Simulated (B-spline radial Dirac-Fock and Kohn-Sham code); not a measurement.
Calculated with a radial atomic solver, using ΔSCF Dirac-Fock with Breit, self-energy and vacuum polarisation, finite nucleus, configuration average. The model has no electron correlation.

Q: An atom or ion in its tabulated ground configuration has these computed binding energies (the last is its least bound level). Which is it?

```csv
level,binding energy (eV)
K,53220.6
L1,11264.9
L2,10841.5
L3,10140.1
M1,4326.7
M2,4154.1
M3,3979.5
```

A: Gd⁴⁶⁺: Z = 64 with 18 electrons, [Ne] 3s2 3p6. The hydrogen-like estimate √(E/Ry) = 62.5 for the K level lies 1.5 below Z (screening lowers it, relativity raises it); the outermost level, at 3979.5 eV, fixes the charge.

Q: Identify the element and charge state from the binding energies below (tabulated ground configuration; the least bound level is included).

| level | binding energy (eV) |
| --- | --- |
| 2p3/2 | 16618.5 |
| 3p1/2 | 5389.7 |
| 3d5/2 | 3948.9 |
| 4p1/2 | 1819.8 |
| 4p3/2 | 1624.5 |
| 4f7/2 | 1003.9 |
| 5s | 889.1 |

A: Ac²⁷⁺: Z = 89 with 62 electrons, [Kr] 4d10 4f14 5s2.

Q: An atom or ion in its tabulated ground configuration has these computed binding energies (the last is its least bound level). Which is it?

| level | binding energy (eV) |
| --- | --- |
| K | 96281.5 |
| L1 | 21907.6 |
| L2 | 21284.5 |
| M1 | 8720.6 |
| M2,3 | 8077.9 |

A: Bi⁶⁷⁺: Z = 83 with 16 electrons, [Ne] 3s2 3p4. The hydrogen-like estimate √(E/Ry) = 84.1 for the K level lies 1.1 above Z (screening lowers it, relativity raises it); the outermost level, at 8077.9 eV, fixes the charge.
